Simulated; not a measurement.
C₃H₄IIn (`C#[C][In]([CH3])[I]`), charge 0, multiplicity 1.

Question: Give a relaxed structure at PBE0-D4/def2-TZVP. (An estimate is asked.)

Answer: the program gave:
```xyz
9

C    -0.3425   -0.3069   -3.0094
C    -0.1052   -0.3957   -1.8273
In    0.2934   -0.5275    0.2120
C    -0.1613    0.8775    1.7472
I     1.5511   -2.7774    0.9053
H    -0.5483   -0.2355   -4.0535
H    -0.2358    0.3612    2.7028
H     0.6438    1.6123    1.8009
H    -1.0954    1.3919    1.5221
```
This is one stationary point; other conformers may exist.

Wall-clock time of a run on this molecule: PBE0-D4/def2-TZVP vibrational analysis, 2.9 min. It ran on 4 threads of Arm Neoverse V2. Shared host; development build.
